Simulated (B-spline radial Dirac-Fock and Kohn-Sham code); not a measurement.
**Binding energies of Md¹³⁺ at several levels of theory**

System: the Md¹³⁺ ion, configuration [Xe] 4f14 5d10 5f6 6s2 6p2.

The density-functional columns are spherical, spin-unpolarised Dirac-Kohn-Sham results without Breit or QED terms: −ε is minus the orbital energy of the initial state and ΔSCF the difference of two total energies. The reference in the last column comes from multi-electron Dirac-Fock with separately optimised hole states, Breit and Lamb-shift corrections added in first order. All numbers are from a B-spline atomic structure program, in eV; a selection of levels is shown. For the 1s level of heavy atoms much of the gap between ΔSCF and the reference is the Breit and QED part, -1027.9 eV here; for other levels the error of the functional can be larger.

```
level    LDA −ε  LDA ΔSCF  Dirac-Fock
   1s  145910.4  146822.9    145786.1
   2s   28472.5   28655.9     28662.6
2p1/2   27607.6   27850.4     27702.9
2p3/2   21456.1   21632.7     21620.9
   3s    7578.6    7638.3      7713.3
3p1/2    7170.9    7235.9      7275.4
3p3/2    5719.3    5773.5      5829.0
3d3/2    5074.4    5139.2      5158.0
3d5/2    4797.5    4858.9      4885.3
   4s    2210.1    2239.2      2294.0
4p1/2    2018.8    2048.2      2090.0
4p3/2    1622.1    1648.5      1691.7
4d3/2    1319.3    1346.2      1373.0
4d5/2    1249.2    1275.3      1302.7
4f5/2     850.2     877.8       881.3
4f7/2     830.6     857.8       862.2
   5s     695.7     712.5       731.7
5p1/2     615.2     631.8       644.2
5p3/2     508.4     523.6       539.1
5d3/2     388.9     403.4       407.2
5d5/2     372.5     386.6       390.9
   5f     232.1     244.6       241.9
   6s     274.7     285.0       281.2
   6p     226.2     235.3       232.5
```

Values without a named source are computed, but for edge energies of neutral atoms, which are taken from tables.
